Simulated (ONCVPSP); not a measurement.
PBE ONCV dataset for lanthanum, scalar-relativistic all-electron reference.

lanthanum, optimised norm-conserving Vanderbilt (ONCV), made with ONCVPSP 4.0.1 (PBE, scalar-relativistic). Core [Xe], reference 5d1 6s1.5 6p0.5. Waves: 6s: rc 4.00 bohr, ncon 3, nbas 6, qcut 1.7 1/bohr, 2 projectors, debl 1.6 Ha; 6p: rc 4.00 bohr, ncon 4, nbas 7, qcut 1.8 1/bohr, 2 projectors, debl 0.6 Ha; 5d: rc 2.55 bohr, ncon 5, nbas 9, qcut 4 1/bohr, 1 projector; f scattering state at 0.12 Ha: rc 3.20 bohr, ncon 5, nbas 8, qcut 3 1/bohr, 2 projectors, debl 1.1 Ha. Local part: polynomial inside 2.55 bohr (lpopt 2, dvloc0 3 Ha). Core correction: none.

In the f channel the program set the typed energies aside and used -0.180, 0.920 Ha.

All-electron outer shells of the reference configuration (PBE, scalar-relativistic, ld1.x):

```
shell  level (eV)  outermost node (bohr)  outermost maximum (bohr)
   5p      -22.96                   0.83                      1.58
   6s       -3.99                   1.86                      3.79
   5d       -3.54                   0.95                      2.21
   6p       -1.61                   2.20                      4.93
```

(1) Estimate the cutoffs (Ha) at which the residual kinetic energy of the hardest occupied pseudo-wave falls to 1 and 0.1 mHa per electron.

(2) What does a ghost test show?

(3) Which valence shell sets the plane-wave cutoff?

(4) Tests: 5d1 6s2 6p0; 5d1 6s1 6p0; 5d1 6s0 6p0; 4f1 5d1 6s0 6p0. Which has the largest error in its energy relative to the reference configuration, and how large is it?

Answers

(1) 5.7 Ha and 7.1 Ha. The cutoffs count occupied waves only; projector 2 of the f channel, the hardest unoccupied one, needs 32 Ha at the loose tolerance.

(2) No bound ghost flagged but for a GHOST(-) flag that falls on a real empty level of the atom; GHOST(+) flagged for p at 143.6 eV, s at 147.4 eV, p at 226.2 eV, s at 251.5 eV, p at 376.7 eV.

(3) 5d: 6 Ha for 1 mHa per electron, against 1 Ha for 6s.

(4) 4f1 5d1 6s0 6p0, with +2857 meV (all-electron minus pseudo) on +5.75 eV.

Cost: the ONCVPSP run behind this took 6.5 s (wall time) on one thread (processor not recorded).
